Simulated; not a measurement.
The numbers below are computed, except where a source is named.
All-electron atom: U3+ in [Rn] 5f2 7s1 (not the ground configuration). Level of theory: scalar-relativistic Kohn-Sham, r2SCAN, spin-unpolarised, spherical densities, finite nucleus; meta-GGA in the generalised Kohn-Sham scheme; Fermi nuclear charge, rms radius 5.8571 fm (a radial shooting solver on a logarithmic mesh with Libxc functionals).

Normalised radial functions P(r) = r R(r), r in bohr:

```
   r/bohr * 5s, o 5d (the largest magnitude, 1.48, reaches the edge; | marks zero, & curves that meet)
0.0006342                             o *
0.0008664                             o *
 0.001184                             o  *
 0.001617                             o   *
 0.002209                             o   *
 0.003018                             o    *
 0.004123                             o    *
 0.005632                             o    *
 0.007695                             o    *
  0.01051                             o  *
  0.01436                             o*
  0.01962                          *  |o
   0.0268                       *     | o
  0.03662                     *       |   o
  0.05003                        *    |     o
  0.06834                             | *     o
  0.09337                             |        o*
   0.1276                             |    o   *
   0.1743                          &  |
   0.2381              *   o          |
   0.3252                  o *        |
   0.4408                             | o          *
   0.6022                             |                o         *
   0.8227                             |                    * o
    1.124                             |       *       o
    1.535                             | *    o
    2.098                             * o
    2.866                             &
    3.915                             &
    5.348                             &
    7.307                             &
    9.982                             &
```

5s: eigenvalue -344.40 eV, 4 radial nodes at r = 0.0154, 0.0635, 0.164, 0.373 bohr, <r> = 0.669 bohr, 90 % of the charge inside 0.943 bohr. 5d: eigenvalue -130.33 eV, 2 radial nodes at r = 0.156, 0.427 bohr, <r> = 0.880 bohr, 90 % of the charge inside 1.28 bohr.

Timing: the calculation behind this took 0.14 s of wall time on one thread (processor not recorded).
